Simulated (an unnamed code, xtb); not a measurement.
Molecule: OsO₃ (charge 0, singlet). SMILES: [O]=[Os](=[O])=[O]

Atoms: Os1, O2, O3, O4. Bonds: Os1-O2, Os1-O3, Os1-O4.

Optimised bond lengths (Å) and angles (degrees) at several levels: GFN-FF with xtb; GFN1-xTB with xtb; GFN2-xTB with xtb; B3LYP-D3(BJ)/def2-TZVP with the unnamed code. The GFN-FF and GFN1-xTB optimisations started from the planar (D3h) B3LYP geometry and kept its symmetry.

| coordinate | GFN-FF | GFN1-xTB | GFN2-xTB | B3LYP-D3(BJ)/def2-TZVP |
|---|---|---|---|---|
| Os1-O2 | [?] | 1.617 | 1.597 | 1.696 |
| O2-Os1-O3 | 120.0 | 120.0 | 120.0 | 120.0 |

**Question.** What belongs in the gap?

**Answer.** 
- Os1-O2, GFN-FF: 1.775
